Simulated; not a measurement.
```yaml
crystal:
  periodic: [false, false, false]
  atoms:
    - {symbol: Be, position_ang: [0.018717, -0.003418, 0.041488]}
    - {symbol: C, position_ang: [-0.044379, -0.041234, 1.721425]}
    - {symbol: H, position_ang: [-0.876298, 0.565589, 2.216791]}
    - {symbol: H, position_ang: [0.926999, 0.462763, 2.143769]}
    - {symbol: H, position_ang: [-0.065805, -1.037588, 2.133981]}
    - {symbol: C, position_ang: [0.001735, 0.024501, -1.618871]}
    - {symbol: C, position_ang: [0.029896, 0.010717, -2.765995]}
    - {symbol: H, position_ang: [-0.023419, 0.034112, -3.873829]}
basis:
  gaussian: {orbitals: def2-SVPD}
hamiltonian: {xc: {name: B3LYP}}
```

```sh
$ dft run in.yaml --threads 4 --pin off --events-out ev --progress --plain --max-ram 3916MiB
```

It prints (some lines left out):

```
Functional definition: B3LYP
915 factors; their error is unknown
mean field evaluation 1: about -3563.1454 eV, gradient 6.3e1 eV
mean field evaluation 2: about -3557.3901 eV, gradient 7.5e1 eV
mean field evaluation 4: about -3573.4059 eV, gradient 4.7e0 eV
mean field evaluation 8: about -3573.4618 eV, gradient 1.9e-2 eV
mean field evaluation 16: about -3573.4384 eV, gradient 8.7e-6 eV
mean field -3573.43843164 eV, -131.3214401994 hartree, gradient 8.7e-6 eV, S^2 0.000000; 0 other end points of the search recorded, 0 dependent functions left out
reference -3573.43872742 eV, -131.3214510687 hartree; 13, 13 occupied and 91, 91 virtual orbitals, 915 factors
Total energy: -3573.43872742 eV, -131.3214510687 hartree
```

Hardware: 4 threads of Arm Neoverse V1 on a shared host. Wall time 0.85 s.

B3LYP takes the VWN-RPA correlation.
